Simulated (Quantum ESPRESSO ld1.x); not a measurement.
Values are calculated unless marked as measured or tabulated.
Species: Md II. Configuration: [Hg] 5f13 6p4 7s1 7p2 (not the ground configuration). Code: ld1.x of Quantum ESPRESSO 7.5. Model: scalar-relativistic Kohn-Sham, relativistic LDA (MacDonald-Vosko exchange, VWN5 correlation), spin-unpolarised, spherical densities, point nucleus.

Normalised radial functions P(r) = r R(r), r in bohr:

| r | 6p | 6f |
|---|---|---|
| 0.0005925 | 0.0014 | 0.0000 |
| 0.0008358 | 0.0025 | 0.0000 |
| 0.001179 | 0.0042 | 0.0000 |
| 0.001663 | 0.0072 | 0.0000 |
| 0.002346 | 0.0122 | 0.0000 |
| 0.003309 | 0.0205 | 0.0000 |
| 0.004668 | 0.0340 | 0.0000 |
| 0.006584 | 0.0550 | 0.0000 |
| 0.009287 | 0.0856 | 0.0000 |
| 0.0131 | 0.1251 | 0.0001 |
| 0.01848 | 0.1653 | 0.0002 |
| 0.02607 | 0.1835 | 0.0005 |
| 0.03677 | 0.1412 | 0.0016 |
| 0.05186 | 0.0075 | 0.0045 |
| 0.07316 | -0.1766 | 0.0109 |
| 0.1032 | -0.2434 | 0.0225 |
| 0.1456 | -0.0239 | 0.0371 |
| 0.2053 | 0.3061 | 0.0439 |
| 0.2896 | 0.2222 | 0.0263 |
| 0.4086 | -0.3124 | -0.0190 |
| 0.5763 | -0.4566 | -0.0655 |
| 0.8195 | 0.2212 | -0.0761 |
| 1.156 | 0.8804 | -0.0416 |
| 1.63 | 0.8730 | 0.0245 |
| 2.3 | 0.4526 | 0.1146 |
| 3.244 | 0.1257 | 0.2281 |
| 4.576 | 0.0164 | 0.3417 |
| 6.455 | 0.0008 | 0.3841 |
| 9.106 | 0.0000 | 0.3029 |
| 12.84 | 0.0000 | 0.1590 |
| 18.12 | 0.0000 | 0.0513 |
| 25.56 | 0.0000 | 0.0085 |

6p: eigenvalue -43.148 eV, 4 radial nodes at r = 0.0526, 0.149, 0.338, 0.748 bohr, <r> = 1.53 bohr, 90 % of the charge inside 2.20 bohr. 6f (empty): eigenvalue -1.658 eV, 2 radial nodes at r = 0.360, 1.46 bohr, <r> = 7.54 bohr, 90 % of the charge inside 11.6 bohr.

Run time: the calculation behind this needed 0.85 s (wall time) on one thread (processor not recorded).
